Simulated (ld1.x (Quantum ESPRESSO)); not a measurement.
# Building the ultrasoft potential for scandium (Sc) (PBE, scalar-relativistic).

ld1.x (Quantum ESPRESSO) 7.5 was run on this input:

```
&input
   title='Sc', zed=21., rel=1, dft='PBE', iswitch=3,
   config='[Ar] 3d1 4s1.5 4p0.5',
   nld=3, rlderiv=3.35, eminld=-2.0, emaxld=5.0, deld=0.02
 /
 &inputp
   pseudotype=3, tm=.true., lloc=-1, rcloc=1.40,
   nlcc=.false.,
   which_augfun='PSQ', rmatch_augfun=1.20,
   file_pseudopw='Sc.UPF', file_wfcaegen='ae.wfc', file_wfcncgen='nc.wfc', file_beta='beta', file_chi='chi', file_wfcusgen='us.wfc'
 /
6
4S  1  0   1.50   0.00  2.45  3.00  0.0
4S  1  0   0.00   0.25  2.45  3.00  0.0
4P  2  1   0.50   0.00  2.30  3.10  0.0
4P  2  1   0.00   0.85  2.30  3.10  0.0
3D  3  2   1.00   0.00  1.30  1.80  0.0
3D  3  2   0.00   2.45  1.30  1.80  0.0
 &test
   configts(1)='3d1 4s1.5 4p0.5'
 /
```

Command:

```bash
ld1.x < Sc.in > Sc.out
```

Resulting log (shortened: banner, matrices, multipoles, cross overlaps and the repeated all-electron block are left out):

```
[... start of the log left out ...]
     s(3S/3S) =  1.000000  <r> =   1.0747  <r2> =    1.3326  r(max) =   0.9213
     s(3P/3P) =  1.000000  <r> =   1.1679  <r2> =    1.6082  r(max) =   0.9685
     s(3D/3D) =  1.000000  <r> =   1.8280  <r2> =    4.5690  r(max) =   1.0974
     s(4S/4S) =  1.000000  <r> =   3.6826  <r2> =   15.5893  r(max) =   3.0971
     s(4P/4P) =  1.000000  <r> =   4.9672  <r2> =   28.8733  r(max) =   3.9768

     ------------------------ End of All-electron run ------------------------

     --------------------- Generating US pseudopotential ---------------------

      Generating local potential from pseudized AE potential:
      Matching radius rcloc =   1.4000

      Local pseudo, rcloc= 1.392 Estimated cut-off energy=    12.69 Ry
      Wfc-us  4S rcutus= 3.021  Estimated cut-off energy=    13.48 Ry
      Wfc-us  4S rcutus= 3.021  Estimated cut-off energy=     5.83 Ry
      Wfc-us  4P rcutus= 3.097  Estimated cut-off energy=     7.42 Ry
      Wfc-us  4P rcutus= 3.097  Estimated cut-off energy=     9.02 Ry
      Wfc-us  3D rcutus= 1.787  Estimated cut-off energy=    35.68 Ry
      Wfc-us  3D rcutus= 1.787  Estimated cut-off energy=    65.44 Ry

     Q pseudized with Bessel functions
     Expected ecutrho=     269.9250 due to l1=  2   l2=  2

       Warning: n=1, l=0 expected 0 nodes, found 1
       Setting wfc to zero for this iteration
       (This warning will only be printed once per wavefunction)

       Zero norm: self consistency problem; state:  2 (l=  0, j=0.0)

 %%%%%%%%%%%%%%%%%%%%%%%%%%%%%%%%%%%%%%%%%%%%%%%%%%%%%%%%%%%%%%%%%%%%%%%%%%%%%%
     Error in routine chargeps (1):
     negative rho
 %%%%%%%%%%%%%%%%%%%%%%%%%%%%%%%%%%%%%%%%%%%%%%%%%%%%%%%%%%%%%%%%%%%%%%%%%%%%%%

     stopping ...
```

The run stopped because the pseudo-density turned negative during the self-consistent test, most likely because a state had been found with a wrong node count and its wave set to zero before.

The run took about 0.11 s on one core of a shared server CPU.
